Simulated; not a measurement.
Reactions of `CC[SiH](F)[AlH2]`.

Program: an electronic-structure code. Geometries: PBE0-D4/def2-TZVP. ΔE: electronic, gas phase. CBS: MP2 limit from def2 TZ/QZ plus the TZ coupled-cluster correction, frozen cores. This one scheme is used for every species. Functionals use def2-TZVPP. Each species was taken in one conformer, which may not be the lowest. Close contacts that the SMILES don't draw, and that count in the energies: S···Al 2.53 Å in `F[SiH]([AlH2])S`.

```csv
reaction,ωB97M-V (kcal/mol)
`CC[SiH](F)[AlH2]` + CH₄ → `CC[SiH](C)F` + `[AlH3]`,-5.0
`CC[SiH](F)[AlH2]` + `F[SiH]([SiH3])S` → `F[SiH]([AlH2])S` + `CC[SiH](F)[SiH3]`,-3.2
`CC[SiH](F)[AlH2]` + `CC(N)=S` → `CC(=S)[NH][AlH2]` + `CC[SiH2]F`,-26.1
`CC[SiH](F)[AlH2]` + `NB(O)F` → `OB(F)[NH][AlH2]` + `CC[SiH2]F`,-29.6
```

Give the CCSD(T)/CBS values in the same order. (Estimate.)

The program gave: -3.1, -1.6, -25.9, -28.4 kcal/mol.

Largest T1 diagnostic: 0.017, for `CC(=S)[NH][AlH2]`.

Wall-clock times of runs on species here: PBE0-D4/def2-TZVP vibrational analysis (10 runs), 1.7 s to 4.4 min each. They ran on 2 to 4 threads of various AMD EPYC, Arm Neoverse and Intel Xeon processors (where recorded), plus one NVIDIA H100 GPU for one of the runs. Some shared hosts and GPUs; development build.
